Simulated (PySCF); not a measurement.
Metal–ligand bonds in Cd(NH2)1–Y. All species are isolated molecules in the gas phase. One relaxed conformer stands for each flexible species; it need not be the lowest. Multiplicities are imposed; where one is given, others were not computed. Strings in code marks are SMILES.

The HOMO from two functionals at the same geometries (PBE-D3(BJ)/def2-SVP), both in PySCF: PBE-D3(BJ)/def2-TZVP and TPSSh-D3(BJ)/def2-TZVP. 

```csv
species,PBE-D3(BJ)/def2-TZVP (eV)
Y = Cl ([Cd(NH2)(Cl)]),-6.21
Y = F ([Cd(NH2)(F)]),-6.26
Y = Br ([Cd(NH2)(Br)]),-6.15
Y = OH ([Cd(NH2)(OH)]),-5.87
Y = NH2 ([Cd(NH2)2]),-5.41
Y = CH3 ([Cd(NH2)(CH3)]),-5.21
Y = OCH3 ([Cd(NH2)(OCH3)]),-5.51
Y = N(CH3)2,-4.35
Y = SH ([Cd(NH2)(SH)]),-5.83
```

What does TPSSh-D3(BJ)/def2-TZVP give for each?


- Y = Cl ([Cd(NH2)(Cl)]): -6.76
- Y = F ([Cd(NH2)(F)]): -6.81
- Y = Br ([Cd(NH2)(Br)]): -6.70
- Y = OH ([Cd(NH2)(OH)]): -6.42
- Y = NH2 ([Cd(NH2)2]): -5.94
- Y = CH3 ([Cd(NH2)(CH3)]): -5.74
- Y = OCH3 ([Cd(NH2)(OCH3)]): -6.18
- Y = N(CH3)2: -4.87
- Y = SH ([Cd(NH2)(SH)]): -6.38
Over these rows, drawn at random from the members with no instability flagged (it was tested for open shells, ions and some series alone), PBE minus TPSSh-D3(BJ): mean +0.55 eV, from +0.52 eV to +0.67 eV.
